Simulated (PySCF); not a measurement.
Spectrum to structure. Computed with PySCF, TDDFT B3LYP/def2-SVPD, vertical, gas phase, core orbitals frozen in the response. Geometries: GFN2-xTB, one conformer each.

| state | ν̃ (cm⁻¹) | f | main configurations (H = HOMO, L = LUMO) |
| --- | --- | --- | --- |
| S1 | 38210 | 0.0048 | H→L (85%), H-1→L (11%) |
| S2 | 44820 | 0.0059 | H-1→L (55%), H→L+1 (31%), H→L (12%) |
| S3 | 46830 | 0.028 | H→L+1 (64%), H-1→L (31%) |
| S4 | 49910 | 0.0047 | H-2→L (91%) |
| S5 | 52070 | 0.012 | H-1→L+1 (93%) |
| S6 | 52700 | 0.058 | H→L+2 (95%) |
| S7 | 54030 | 0.0048 | H-2→L+1 (63%) |
| S8 | 54590 | 0.048 | H→L+3 (87%) |

Triplets computed (Tamm–Dancoff): 4.08, 4.86, 5.27 eV.

**Question.** Which structure fits? All have the formula C3H8N2OSi2.
A. `[H]/N=C\CO[Si@@H]([SiH3])C#N`
B. `C=NCO[Si@H]([SiH3])C#N`
C. `C=N[SiH2][Si@@H](C#N)OC`

**Answer.** B. Its S1 lies at 4.74 eV; the nearest of the others has S1 at 5.27 eV. S1 is HOMO→LUMO (85%), HOMO-1→LUMO (11%). Löwdin shares by element: HOMO nitrogen 26% or more, silicon 24%, oxygen 14% (atoms not listed hold the other 36%); LUMO carbon 34% or more, nitrogen 29% or more, hydrogen 12% or more (atoms not listed hold the other 25%). At the same level the other candidates give, for their lowest levels:
- `C=N[SiH2][Si@@H](C#N)OC`: 4.00 eV (f 0.000); 4.76 eV (f 0.002); 5.61 eV (f 0.009); 5.81 eV (f 0.023); 6.14 eV (f 0.003); T1 3.44 eV; HOMO -7.06, LUMO -1.57 eV
- `[H]/N=C\CO[Si@@H]([SiH3])C#N`: 5.27 eV (f 0.005); 5.30 eV (f 0.003); 5.98 eV (f 0.000); 6.10 eV (f 0.019); 6.36 eV (f 0.003); T1 4.47 eV; HOMO -7.52, LUMO -1.63 eV

Shape of the structure used: `[CH2:1]=[N:2][CH2:3][O:4][Si@H:5]([SiH3:6])[C:7]#[N:8]`: C1–N2–C3–O4 143°, N2–C3–O4–Si5 4°, C3–O4–Si5–Si6 48°.

Run times: 3 timed runs behind this (TDDFT B3LYP/def2-SVPD; inputs of 16 atoms) took 66 to 91 s of wall time each, on one thread of Arm Neoverse N1 or Arm Neoverse V1. The hosts were shared with other jobs, which can slow a run.
